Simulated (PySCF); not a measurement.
Spectra and structures to be paired. Computed with PySCF 2.14.0, density-fitted response routines, TDDFT CAM-B3LYP/def2-SVPD, vertical, gas phase, core orbitals frozen in the response. Geometries: PBE0-D3(BJ)/def2-SVP; one conformer of each isolated species. Triplets are in the Tamm–Dancoff approximation. Relativistic effects are left out although some hold elements past zinc. Ions are computed without counter-ions or solvent.

A. `CN[SiH2]F`
B. `CC[NH3+]`
C. `[O]([GeH2][O]C)C/C=N\C`
D. `C1=NC=NS1`
E. `CC[CH2][GeH2][GeH3]`

Lowest singlet levels (six at most, fewer where fewer were computed) with oscillator strengths:

1. 7.12 eV (f 0.042); 7.24 eV (f 0.195); 7.49 eV (f 0.276); 7.53 eV (f 0.026); 7.76 eV (f 0.130); 7.99 eV (f 0.018); T1 6.41 eV
2. 5.82 eV (f 0.000); 6.46 eV (f 0.000); 7.38 eV (f 0.055); 7.60 eV (f 0.001); 7.94 eV (f 0.000); 8.35 eV (f 0.003); T1 5.63 eV
3. 9.26 eV (f 0.001); 9.98 eV (f 0.057); 10.27 eV (f 0.021); 10.77 eV (f 0.029); 10.97 eV (f 0.054); 11.04 eV (f 0.065); T1 9.09 eV
4. 4.97 eV (f 0.003); 6.84 eV (f 0.013); 7.27 eV (f 0.042); 7.31 eV (f 0.004); 7.41 eV (f 0.012); 7.47 eV (f 0.047); T1 4.21 eV
5. 5.30 eV (f 0.001); 5.96 eV (f 0.096); 6.15 eV (f 0.002); 6.35 eV (f 0.000); 6.70 eV (f 0.037); 7.28 eV (f 0.019); T1 4.15 eV

**Question.** Which spectrum belongs to which structure?

**Answer.** 1 = E, 2 = A, 3 = B, 4 = C, 5 = D.
- A: S1 at 5.82 eV, HOMO→LUMO (94%); Löwdin shares by element: HOMO nitrogen 56%, carbon 11%, silicon 11%, hydrogen 5% or more (atoms not listed hold the other 17%); LUMO silicon 22%, hydrogen 21% or more, carbon 20% (atoms not listed hold the other 36%); HOMO -8.38 and LUMO 0.95 eV.
- B: S1 at 9.26 eV, HOMO→LUMO (95%); Löwdin shares by element: HOMO carbon 53%, hydrogen 27% or more (atoms not listed hold the other 19%); LUMO hydrogen 50% or more, nitrogen 22% (atoms not listed hold the other 29%); HOMO -16.69 and LUMO -4.30 eV; point group Cs.
- C: S1 at 4.97 eV, HOMO→LUMO (50%), HOMO→LUMO+3 (30%), HOMO→LUMO+1 (13%); Löwdin shares by element: HOMO nitrogen 54%, carbon 30% or more (atoms not listed hold the other 15%); LUMO carbon 26% or more, germanium 19%, nitrogen 15% (atoms not listed hold the other 40%); HOMO -8.41 and LUMO 0.95 eV.
- D: S1 at 5.30 eV, HOMO-1→LUMO (98%); Löwdin shares by element: HOMO sulfur 40%, carbon 35%, nitrogen 15% or more; LUMO nitrogen 33%, carbon 27% or more, sulfur 24% (atoms not listed hold the other 16%); HOMO -9.57 and LUMO -0.43 eV; point group Cs, 1 of its 6 listed states under f = 0.0005.
- E: S1 at 7.12 eV, HOMO→LUMO+1 (69%), HOMO→LUMO (21%); Löwdin shares by element: HOMO germanium 61%, carbon 12% or more, hydrogen 5% or more (atoms not listed hold the other 22%); LUMO germanium 54%, hydrogen 21% or more (atoms not listed hold the other 26%); HOMO -9.02 and LUMO 0.89 eV.

Cost: 5 timed runs behind this (TDDFT CAM-B3LYP/def2-SVPD; inputs of 7 to 19 atoms) needed 18 s to 14 min of wall time each (median 40 s), on one thread of Arm Neoverse V2 or Intel Xeon at 2.5 GHz (where recorded). Some hosts were shared with other jobs, which can slow a run.
